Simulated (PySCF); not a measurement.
Cu(PH3)(SMe), CH6CuPS (singlet state).
Geometry (PBE0-D3(BJ)/def2-SVP, Å), atoms numbered from 1 in this order:
```xyz
10
CH6CuPS angstrom
Cu     0.3204   -0.7360    0.1853
P      0.3287   -0.7716    2.3798
H      0.9796    0.2650    3.0997
H      0.9185   -1.8717    3.0555
H     -0.9009   -0.7483    3.0902
S      0.3374   -0.7644   -1.9662
C     -0.3551    0.8778   -2.3754
H     -1.3820    1.0049   -2.0008
H     -0.3869    0.9655   -3.4717
H      0.2649    1.7021   -1.9920
```

The calculation used PySCF 2.14.0, delta-SCF UKS SCAN, pcX-2 on the ionised atom (unc-x2c-TZVPall on a metal), pcseg-1 elsewhere, spin-free X2C. Vertical ΔSCF values, vacuum level as zero.

Some binding energies are withheld.

```
atom(s)   bonded to     level  binding energy (eV)
     C7   S and 3 H      C 1s               290.24
     P2  3 H and Cu      P 1s                    ?
     P2  3 H and Cu   P 2p3/2               138.03
     S6    C and Cu      S 1s                    ?
    Cu1     S and P  Cu 2p3/2               938.14
```

Problem. What is the S 1s binding energy of S6?

Solution. 2474.81 eV (sulfur bonded to C and Cu).

Problem. Fill in P 1s for P2.

Solution. 2151.69 eV (phosphorus bonded to Cu and 3 H).

Problem. Which photon energy gives electrons from P 1s of P2 a kinetic energy of 200 eV, and what is their de Broglie wavelength?

Solution. hν = 2151.69 + 200 = 2351.69 eV, recoil neglected; λ = 12.264 Å/√(E/eV) = 0.87 Å.

Not every level is listed. 2p3/2 and 2p1/2 are the ΔSCF energy of one spin-free 2p hole plus the eigenvalues of a spin–orbit and ligand-field matrix of the shell. 2p1/2 minus 2p3/2 (ligand field included): P 0.89 eV, Cu 20.65 eV. Satellites of the metal's 2p lines aren't described. Isolated species at its PBE0-D3(BJ)/def2-SVP geometry, gas phase. Metal 2p energies of this one-determinant scheme are less reliable than its 1s energies.

On an Arm Neoverse V1 with one thread, on a shared host, this took 40 s of wall time and 0.57 GiB of memory at its peak.
